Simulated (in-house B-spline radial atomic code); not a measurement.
Response and correlation along the 14-electron series, closed shell [Ne] 3s2 (3p1/2)2; the second-order energy is extrapolated in partial waves. Computed with a B-spline radial code for spherical atoms: relativistic RPA and second-order many-body perturbation theory on Dirac-Hartree-Fock.

Closed in jj coupling only.

```json
{"ion": "Pa77+", "Z": "91", "dipole polarisability (bohr³)": "0.00063959", "quadrupole polarisability (bohr⁵)": "1.1539e-05", "ratio of RPA to uncoupled dipole": "1.0092", "second order correlation energy (Eh)": "-0.7818", "C6 of two such ions (Eh bohr⁶)": "1.7097e-05"}
{"ion": "U78+", "Z": "92", "dipole polarisability (bohr³)": "0.00059509", "quadrupole polarisability (bohr⁵)": "1.0416e-05", "ratio of RPA to uncoupled dipole": "1.0087", "second order correlation energy (Eh)": "-0.7834", "C6 of two such ions (Eh bohr⁶)": "1.5494e-05"}
{"ion": "Np79+", "Z": "93", "dipole polarisability (bohr³)": "0.00055359", "quadrupole polarisability (bohr⁵)": "9.4047e-06", "ratio of RPA to uncoupled dipole": "1.0083", "second order correlation energy (Eh)": "-0.78494", "C6 of two such ions (Eh bohr⁶)": "1.4041e-05"}
{"ion": "Pu80+", "Z": "94", "dipole polarisability (bohr³)": "0.00051523", "quadrupole polarisability (bohr⁵)": "8.4979e-06", "ratio of RPA to uncoupled dipole": "1.0078", "second order correlation energy (Eh)": "-0.7868", "C6 of two such ions (Eh bohr⁶)": "1.2731e-05"}
{"ion": "Am81+", "Z": "95", "dipole polarisability (bohr³)": "0.0004795", "quadrupole polarisability (bohr⁵)": "7.6807e-06", "ratio of RPA to uncoupled dipole": "1.0074", "second order correlation energy (Eh)": "-0.7887", "C6 of two such ions (Eh bohr⁶)": "1.1544e-05"}
{"ion": "Cm82+", "Z": "96", "dipole polarisability (bohr³)": "0.00044623", "quadrupole polarisability (bohr⁵)": "6.944e-06", "ratio of RPA to uncoupled dipole": "1.0069", "second order correlation energy (Eh)": "-0.79057", "C6 of two such ions (Eh bohr⁶)": "1.0468e-05"}
{"ion": "Bk83+", "Z": "97", "dipole polarisability (bohr³)": "0.00041537", "quadrupole polarisability (bohr⁵)": "6.2808e-06", "ratio of RPA to uncoupled dipole": "1.0065", "second order correlation energy (Eh)": "-0.79277", "C6 of two such ions (Eh bohr⁶)": "9.4943e-06"}
{"ion": "Cf84+", "Z": "98", "dipole polarisability (bohr³)": "0.00038668", "quadrupole polarisability (bohr⁵)": "5.683e-06", "ratio of RPA to uncoupled dipole": "1.0062", "second order correlation energy (Eh)": "-0.79537", "C6 of two such ions (Eh bohr⁶)": "8.6129e-06"}
{"ion": "Es85+", "Z": "99", "dipole polarisability (bohr³)": "0.00035998", "quadrupole polarisability (bohr⁵)": "5.1434e-06", "ratio of RPA to uncoupled dipole": "1.0058", "second order correlation energy (Eh)": "-0.7979", "C6 of two such ions (Eh bohr⁶)": "7.8139e-06"}
{"ion": "Fm86+", "Z": "100", "dipole polarisability (bohr³)": "0.00033516", "quadrupole polarisability (bohr⁵)": "4.6565e-06", "ratio of RPA to uncoupled dipole": "1.0054", "second order correlation energy (Eh)": "-0.8006", "C6 of two such ions (Eh bohr⁶)": "7.0898e-06"}
{"ion": "Md87+", "Z": "101", "dipole polarisability (bohr³)": "0.00031204", "quadrupole polarisability (bohr⁵)": "4.2164e-06", "ratio of RPA to uncoupled dipole": "1.0051", "second order correlation energy (Eh)": "-0.80351", "C6 of two such ions (Eh bohr⁶)": "6.4328e-06"}
{"ion": "No88+", "Z": "102", "dipole polarisability (bohr³)": "0.00029052", "quadrupole polarisability (bohr⁵)": "3.8186e-06", "ratio of RPA to uncoupled dipole": "1.0048", "second order correlation energy (Eh)": "-0.80663", "C6 of two such ions (Eh bohr⁶)": "5.8367e-06"}
{"ion": "Lr89+", "Z": "103", "dipole polarisability (bohr³)": "0.0002705", "quadrupole polarisability (bohr⁵)": "3.4592e-06", "ratio of RPA to uncoupled dipole": "1.0045", "second order correlation energy (Eh)": "-0.80991", "C6 of two such ions (Eh bohr⁶)": "5.2963e-06"}
```

Problem. How fast does the dipole polarisability fall along the series?

Solution. From 0.0006396 to 0.0002705 bohr³; a fit of its logarithm against log Z from Z = 91 to 103 has slope -6.95.

Run times: 13 timed runs behind this needed 0.9 to 1.3 s of wall time each (median 1.2 s), on one thread (processor not recorded).
